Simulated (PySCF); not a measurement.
Vertical ionisation of several complexes

Computed with PySCF 2.14.0, PBE0, def2-SVP on the ligands and scalar-relativistic core potentials on the metal (def2; Stuttgart 1997 for actinides; CRENBL for Ra), no spin-orbit coupling, vacuum. One electron is taken off at the relaxed geometry; the lower of the one or two spin states computed is given. Charges are Mulliken's.

| compound | state | point group | M–first ligand (Å) | ionisation energy (eV) | −ε(HOMO) (eV) | state after | change of charge on M (e) | spin on M after (e) |
| --- | --- | --- | --- | --- | --- | --- | --- | --- |
| [PbBr2]2+ | singlet | D∞h | 2.454 | 22.17 | 20.04 | doublet | 0.19 | -0.09 |
| [Tl(Cp)]2+ | singlet | C5v | 2.402 | 19.17 | 18.00 | doublet | 0.04 | 0.74 |
| [Yb(H2O)]2+ | singlet | C2v | 2.271 | 23.02 | 18.61 | doublet | 0.83 | 0.97 |
| [Pb(NH3)3]2+ | singlet | C3 | 2.491 | 19.59 | 17.56 | doublet | 0.32 | 0.27 |
| [Pb(PH3)]2+ | singlet | C3v | 2.894 | 21.21 | 18.96 | doublet | 0.39 | 0.21 |

(1) What follows for compound [Pb(HCN)]2+, state singlet, point group C∞v, M–first ligand (Å) 2.368?

One start shape was tried for each compound. Distances are means of the shortest metal–ligand contacts. Small gap, closed shell not tested for a spin-broken solution: [Tl(Cp)]2+. Open shells may have lower solutions than those found. Not shown here to be minima: [Tl(Cp)]2+. Ligands: Cp cyclopentadienyl. Where the spin on M lies well between 0 and 1 the hole is shared, which such functionals overdo.

Answers

(1) ionisation energy (eV): 24.30, −ε(HOMO) (eV): 21.45, state after: doublet, change of charge on M (e): 0.19, spin on M after (e): -0.01.

Cost: 19 timed runs behind this (inputs of 3 to 13 atoms) took 0.6 s to 2.6 min of wall time each (median 14 s), on 2 threads of various AMD EPYC, Arm Neoverse and Intel Xeon processors. The hosts were shared, so the times are rough.
